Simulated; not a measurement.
Values are calculated unless marked as measured or tabulated.
Q: Md9+, configuration [Rn] 5f(5/2: 5, 7/2: 1) (the NIST ground configuration). Code: a radial shooting solver on a logarithmic mesh with Libxc functionals. Model: Dirac Kohn-Sham, BLYP, spin-unpolarised, spherical densities, finite nucleus; Fermi nuclear charge, rms radius 5.89 fm (estimated from 0.836 A^(1/3) + 0.57 fm).

Spin-orbit splittings of the eigenvalues, e(l+1/2) - e(l-1/2), with zeta = 2 splitting/(2l+1) and mean radii in bohr:

| shell | occ. | splitting (eV) | zeta (eV) | <r> j=l-1/2 | <r> j=l+1/2 |
|---|---|---|---|---|---|
| 2p | 6 | 6159 | 4106 | 0.03877 | 0.05031 |
| 3p | 6 | 1453 | 968.9 | 0.1188 | 0.1394 |
| 3d | 10 | 277.0 | 110.8 | 0.1196 | 0.1255 |
| 4p | 6 | 396.7 | 264.5 | 0.2711 | 0.3102 |
| 4d | 10 | 70.05 | 28.02 | 0.3035 | 0.3146 |
| 4f | 14 | 19.61 | 5.602 | 0.2967 | 0.3019 |
| 5p | 6 | 105.6 | 70.38 | 0.5689 | 0.6471 |
| 5d | 10 | ? | ? | 0.6977 | 0.7223 |
| 5f | 6 | 3.019 | 0.8625 | 0.8766 | 0.8918 |
| 6p | 6 | 24.24 | 16.16 | 1.199 | 1.359 |

Estimate the 5d splitting.

A: 16.11 eV (zeta = 6.442 eV).

Time and hardware: the run behind this took 0.19 s on one thread (processor not recorded).
